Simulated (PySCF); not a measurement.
trigermane (H8Ge3), singlet, geometry from GFN2-xTB; PySCF with BLYP/STO-3G.

Starting point, a job that works:

Here is a job for PySCF.
```python
from pyscf import gto, scf, dft

mol = gto.Mole()
mol.atom = '''
    Ge    1.90001561    0.78760798    0.01267175
    Ge    0.15905914   -0.82974910   -0.11782222
    Ge   -2.05434673    0.01685078    0.10147719
    H     3.27897541    0.21486417   -0.12015679
    H     1.80378477    1.84519785   -1.04687745
    H     1.90523439    1.54160056    1.30964904
    H     0.39427060   -1.90879813    0.91539890
    H     0.28126416   -1.60150252   -1.41267263
    H    -2.46127627    0.90549142   -1.03640104
    H    -2.24165164    0.85542957    1.33132862
    H    -3.11189834   -1.04299234    0.17727632
'''
mol.basis = 'sto-3g'
mol.verbose = 4
mol.build()

mf = dft.RKS(mol)
mf.xc = 'blyp'
mf.kernel()
```

It converges to -6163.73479 Eh.

Edit:
```diff
 mol.basis = 'sto-3g'
+mol.max_memory = 4
 mol.build()
```

### Question
What does the program do after this edit?

### Answer
max_memory was typed in GB, but PySCF reads MB. The program accepts it and gives the same energy as the correct input, -6163.73479 Eh, so here the slip does no harm.

Edit:
```diff
 mol.basis = 'sto-3g'
+mol.spin = 2
 mol.build()
-mf = dft.RKS(mol)
+mf = dft.UKS(mol)
 mf.xc = 'blyp'
```

### Question
Predict the outcome of the edited job.

### Answer
The spin was typed as 2, another state of the same parity. The run doesn't converge: `SCF not converged.`.

Edit:
```diff
 mf.xc = 'blyp'
+mf.max_cycle = 4
 mf.kernel()
```

### Question
What does the program do after this edit?

### Answer
max_cycle is too small for the SCF. The run doesn't converge: `SCF not converged.`.

Edit:
```diff
 mol.atom = '''
-    Ge    1.90001561    0.78760798    0.01267175
-    Ge    0.15905914   -0.82974910   -0.11782222
-    Ge   -2.05434673    0.01685078    0.10147719
-    H     3.27897541    0.21486417   -0.12015679
-    H     1.80378477    1.84519785   -1.04687745
-    H     1.90523439    1.54160056    1.30964904
-    H     0.39427060   -1.90879813    0.91539890
-    H     0.28126416   -1.60150252   -1.41267263
-    H    -2.46127627    0.90549142   -1.03640104
-    H    -2.24165164    0.85542957    1.33132862
-    H    -3.11189834   -1.04299234    0.17727632
+Ge    3.59050914    1.48836338    0.02394614
+Ge    0.30057821   -1.56799855   -0.22265173
+Ge   -3.88215268    0.03184336    0.19176410
+H     6.19636549    0.40603444   -0.22706343
+H     3.40865920    3.48691858   -1.97831167
+H     3.60037120    2.91320285    2.47487800
+H     0.74506345   -3.60710569    1.72985322
+H     0.53151223   -3.02640115   -2.66956437
+H    -4.65113807    1.71113079   -1.95851412
+H    -4.23610767    1.61652761    2.51584647
+H    -5.88063559   -1.97096987    0.33500369
 '''
```

### Question
Predict the outcome of the edited job.

### Answer
Coordinates in bohr were typed where the program reads ångström. The run doesn't converge: `SCF not converged.`.
